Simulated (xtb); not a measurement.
Input for xtb:
```
$ xtb mol.xyz --gfn 2 --chrg 1 --opt vtight --json

# file mol.xyz
6

C      2.19287597     0.01735333     0.06261417
C      1.10466827    -0.00688930     0.05281004
C     -0.55210409    -0.01125268     0.02294549
F     -0.88499183    -0.94261432    -0.81222123
F     -0.97373582    -0.20621432     1.19156522
F     -0.90386037     1.09834126    -0.50423140
```

### Question
The input sets no unpaired electrons, so the cation CF3CC+ is run as a closed-shell singlet, which need not be its ground state. Give the HOMO-LUMO gap of this singlet after the optimisation at the level GFN2-xTB (xtb 6.7.1).

### Answer
1.96 eV

### Question
What total energy at the end of the optimisation does GFN2-xTB give for this singlet?

### Answer
-19.8146 Eh
